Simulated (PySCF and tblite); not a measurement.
Results of a calculation; reference values are marked as such.
3 regioisomers of C5H7F3O2:

```csv
isomer,SMILES
A,[F:1][C:2]([F:3])([F:4])[CH:5]1[O:6][CH2:7][CH2:8][CH2:9][O:10]1
B,[F:1][C:2]([F:3])([F:4])[CH:5]1[CH2:6][O:7][CH2:8][O:9][CH2:10]1
C,[F:1][C:2]([F:3])([F:4])[C@@H:5]1[CH2:6][CH2:7][O:8][CH2:9][O:10]1
```

Protocol: conformer search, at most 2 conformers an isomer, GFN2-xTB geometries, energies PBE0/pcSseg-1 (IEF-PCM, methanol) (D3(BJ) added where defined), weights at 298.15 K with GFN2-xTB thermal terms. Programs: PySCF with density fitting and tblite.

Equilibrium rotational constants and dipole components of each isomer's leading conformer, in random order:

```tsv
set	A (MHz)	B (MHz)	C (MHz)	abs μa	abs μb	abs μc (D)
P	2336	1124	995	1.94	0.00	4.17
Q	2687	911	796	2.21	1.81	2.45
R	2647	957	829	5.22	0.00	2.00
```

(1) Match sets and isomers.

The whole study took 12 min on 1 thread of Intel Xeon 6975P-C, shared host (rough), peak memory 1.3 GiB, launched as `OMP_NUM_THREADS=1 python ens_run.py task.json out`.

## Answers

(1) P is B (Cs), Q is C (C1), R is A (Cs).
